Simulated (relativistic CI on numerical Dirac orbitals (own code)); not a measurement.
Slater and spin-orbit integrals, Po³³⁺

Method of calculation: Dirac-Coulomb-Breit CI, separate exchange-only KLI orbitals for each configuration, QED by a radiative potential, unscaled Slater integrals (own radial code, finite nucleus).

Slater integrals F^k, G^k are unscaled and averaged over j, outside the closed core [Ar] 3d10 4p6 4d10; ζ comes from projecting the Hamiltonian with its Breit term on Σ l·s of the shell.

- 4s²4f⁵: F^2(4f,4f) = 290110, F^4(4f,4f) = 189260, F^6(4f,4f) = 138460, ζ(4f) = 17809 cm⁻¹; <r>(4f) = 0.3622, <r^2>(4f) = 0.1501 (bohr units).
- 4s²4f⁴5s: F^2(4f,4f) = 292680, F^4(4f,4f) = 191040, F^6(4f,4f) = 139790, ζ(4f) = 18172, G^3(4f,5s) = 39002 cm⁻¹; <r>(4f) = 0.3595, <r^2>(4f) = 0.1478, <r>(5s) = 0.6512, <r^2>(5s) = 0.4729 (bohr units).
- 4s²4f⁴5p: F^2(4f,4f) = 292840, F^4(4f,4f) = 191160, F^6(4f,4f) = 139880, ζ(4f) = 18212, F^2(4f,5p) = 118450, G^2(4f,5p) = 34529, G^4(4f,5p) = 33207, ζ(5p) = 293200 cm⁻¹; <r>(4f) = 0.3593, <r^2>(4f) = 0.1477, <r>(5p) = 0.6877, <r^2>(5p) = 0.5294 (bohr units).

Averages of the first 8 configurations, taken without configuration mixing, which lowers the lowest level and can move excited configurations by several eV; other configurations of the list can lie among them:

| Configuration | Parity | States | Average energy above the lowest level (eV) |
| --- | --- | --- | --- |
| 4s²4f⁵ | odd | 2002 | 31.8 |
| 4s²4f⁴5s | even | 2002 | 245.9 |
| 4s²4f⁴5p | odd | 6006 | 340.7 |
| 4s²4f³5s² | odd | 364 | 473.0 |
| 4s²4f³5s5p | even | 4368 | 564.3 |
| 4s²4f³5p² | odd | 5460 | 662.5 |
| 4s4f⁶ | even | 6006 | 852.8 |
| 4s²4f⁴6s | even | 2002 | 653.3 |

The calculation behind this took 0.99 s (wall time) on one thread (processor not recorded).
